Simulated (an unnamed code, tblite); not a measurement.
Removing and adding an electron: In(NHMe2)H3 (C2H10InN). Total charge 0; singlet. Geometry: PBE-D4/def2-SVP. The unnamed code, gas phase; energy differences of separate SCF runs; the oxidised species was run as a doublet alone; the reduced species was run as a doublet alone.

```xyz
14

In   -0.078    1.173   -1.725
N    -0.122   -0.487    0.031
C    -1.091   -0.126    1.075
C     1.229   -0.734    0.554
H    -0.452   -1.333   -0.455
H    -2.093    0.005    0.623
H    -0.792    0.841    1.528
H    -1.149   -0.890    1.883
H     1.241   -1.517    1.347
H     1.898   -1.041   -0.273
H     1.629    0.206    0.984
H    -1.796    1.116   -2.088
H     1.043    0.315   -2.771
H     0.533    2.472   -0.713
```

In the def2 sets In takes a core potential; there is no spin–orbit coupling. The xTB rows come from tblite. HOMO above LUMO, or a gap near zero within one spin, warns that the state may not be the lowest or that an electron is smeared out.

| level | −HOMO (eV) | vertical IE (eV) | −LUMO (eV) | vertical EA (eV) | HOMO–LUMO gap (eV) | IE − EA (eV) | remarks |
| --- | --- | --- | --- | --- | --- | --- | --- |
| GFN1-xTB | 11.19 | 13.82 | 4.34 | – | 6.85 | – | – |
| PBE-D4/def2-TZVPD | 6.13 | – | 1.11 | -0.42 | 5.02 | – | HOMO above zero (-1 doublet) |
| PBE0-D4/def2-TZVPD | 7.30 | – | 0.41 | -0.58 | 6.89 | – | HOMO above zero (-1 doublet) |

Question: Estimate the rows for GFN2-xTB, B97M-V/def2-TZVPD, PBE0-D4/def2-TZVP.

Answer: 
| level | −HOMO (eV) | vertical IE (eV) | −LUMO (eV) | vertical EA (eV) | HOMO–LUMO gap (eV) | IE − EA (eV) | remarks |
| --- | --- | --- | --- | --- | --- | --- | --- |
| GFN2-xTB | 10.70 | 13.46 | 4.88 | 1.73 | 5.82 | 11.73 | – |
| B97M-V/def2-TZVPD | 6.53 | – | 1.05 | -0.40 | 5.48 | – | HOMO above zero (-1 doublet), gap within one spin near zero (-1 doublet) |
| PBE0-D4/def2-TZVP | 7.29 | 9.42 | 0.22 | – | 7.07 | – | – |

Run but left out: PBE-D4/def2-TZVP, B97M-V/def2-TZVP (charge +1 doublet: an occupied level 0.07 to 0.10 eV above an empty one).   A HOMO above zero means that the electron is unbound at that level or that self-interaction error raises the level; the energy of removing that electron tells which. Raw xTB energy differences between charge states are shifted by several eV; the methods need an empirical correction for them. A negative affinity means that the extra electron isn't bound; its size then hangs on the basis.

Wall time of the runs with 14 atoms in the input: PBE-D4/def2-TZVPD single point in the unnamed code (2 runs), 3.4 to 16 s each on 4 threads; PBE0-D4/def2-TZVP single point in the unnamed code (2 runs), 4.5 to 17 s each on 4 threads; PBE0-D4/def2-TZVPD single point in the unnamed code (2 runs), 4.5 to 18 s each on 4 threads; B97M-V/def2-TZVPD single point in the unnamed code (2 runs), 15 to 91 s each on 4 threads. They ran on Arm Neoverse V1. Each time covers all that its run computed. The hosts were shared, so the times are rough. The unnamed code was a development build.
